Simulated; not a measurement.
`[AlH2][SiH]([SiH3])O[SiH3]` + `[AlH2][SH]` → `[AlH2][S][AlH2]` + `[SiH3]O[SiH2][SiH3]` at 298.15 K and 1 bar (cleavage of the Al–Si bond).

Gas-phase electronic energies from the program, PBE0-D4/def2-TZVP geometries. CCSD(T)/CBS is the MP2 limit (def2-TZVPP, def2-QZVPP) plus CCSD(T) − MP2 in def2-TZVPP, frozen cores. This one scheme is used for every species. Each species was taken in one conformer, which may not be the lowest.

```tsv
species	CCSD(T)/CBS energy (Eh)	H − E (kJ/mol)	S (J/(mol·K))
`[AlH2][SiH]([SiH3])O[SiH3]`	-1189.88644	234.3	459.8
`[AlH2][SH]`	-641.61836	72.6	268.0
`[AlH2][S][AlH2]`	-884.26538	95.9	323.3
`[SiH3]O[SiH2][SiH3]`	-947.28799	213.1	395.0
```

H − E and S are ideal-gas, rigid-rotor, harmonic terms from PBE0-D4/def2-TZVP, for one conformer and one mirror image of each species. 1 Eh = 2625.50 kJ/mol, R = 8.31446 J/(mol·K).

**Question.** By hand: ΔE, ΔH, ΔS and ΔG.

**Answer.** ΔE = (-884.26538) + (-947.28799) − (-1189.88644) − (-641.61836) = -0.04857 Eh = -127.5 kJ/mol. Δ(H − E) = 95.9 + 213.1 − 234.3 − 72.6 = 2.1, so ΔH = -125.4 kJ/mol. ΔS = 323.3 + 395.0 − 459.8 − 268.0 = -9.5 J/(mol·K). ΔG = -125.4 − 298.15 × (-9.5)/1000 = -122.6 kJ/mol.

**Question.** By hand: the equilibrium constant, and the temperature at which ΔG would vanish if ΔH and ΔS stayed fixed.

**Answer.** log₁₀ K = −ΔG/(RT ln 10) = 21.5. ΔG = 0 at ΔH/ΔS = 13200 K, far beyond where these terms or the molecules hold.

The number of gas molecules stays the same, so ΔS is small and ΔH decides. A doubt of 5 kJ/mol in ΔE shifts log₁₀ K by 0.9 here. Other conformers and mirror images would add mixing entropy, several J/(mol·K) or more a flexible species. Modes under 60 cm⁻¹, often nearly free rotors, make the harmonic entropy too high. These are equilibria of isolated gas molecules and say nothing of rates. Largest T1 diagnostic: 0.013 (customary marks: 0.02 for closed shells, 0.045 for open ones).

Wall-clock times of runs on species here (5 to 14 atoms): PBE0-D4/def2-TZVPP single point (4 runs), 1.6 to 3.7 s each on 2 to 4 threads; MP2/def2-QZVPP single point (3 runs), 11 to 26 s each on 2 to 4 threads; PBE0-D4/def2-TZVP relaxation (4 runs), 9 s to 3.1 min each on 2 to 4 threads; CCSD(T)/def2-TZVPP single point (4 runs), 5.5 s to 4.4 min each on 2 to 4 threads; CCSD(T)/def2-QZVPP single point, 59 s on 2 threads; PBE0-D4/def2-TZVP vibrational analysis (4 runs), 32 s to 3 min each on 2 to 4 threads. They ran on Arm Neoverse V2 or Intel Xeon 6975P-C (where recorded). Some hosts were shared, and the program was a development build.
